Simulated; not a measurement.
Neutral californium, 98 electrons, occupied as [Rn] 5f10 7s1 7p1 (not the ground configuration). Calculated with a radial shooting solver on a logarithmic mesh with Libxc functionals: scalar-relativistic Kohn-Sham, PBE, spin-unpolarised, spherical densities, point nucleus.

Radial electron density D(r) = 4 pi r^2 rho(r):

r (bohr),D(r) (e/bohr)
0.001187,38.61
0.001661,56.06
0.002306,77.76
0.003227,103.2
0.004516,127.3
0.006319,142.8
0.008842,142.8
0.01237,130.8
0.01731,127.2
0.02423,154.3
0.03363,191.5
0.04707,185.9
0.06586,155.9
0.09216,180.4
0.129,177.2
0.1805,122.6
0.2525,140.9
0.3534,100.5
0.4906,51.08
0.6865,45.32
0.9606,26.73
1.344,14.60
1.881,6.293
2.632,1.706
3.683,0.6165
5.154,0.3535
7.155,0.1466
10.01,0.03185
14.01,0.002760

D(r) has 4 maxima, at r = 0.00747, 0.0385, 0.109, 0.265 bohr, and minima at 0.0156, 0.0680, 0.189 bohr, inside which lie 1.82, 10.74, 30.16 electrons.

Time and hardware: the run behind this took 0.28 s of wall time on one thread (processor not recorded).
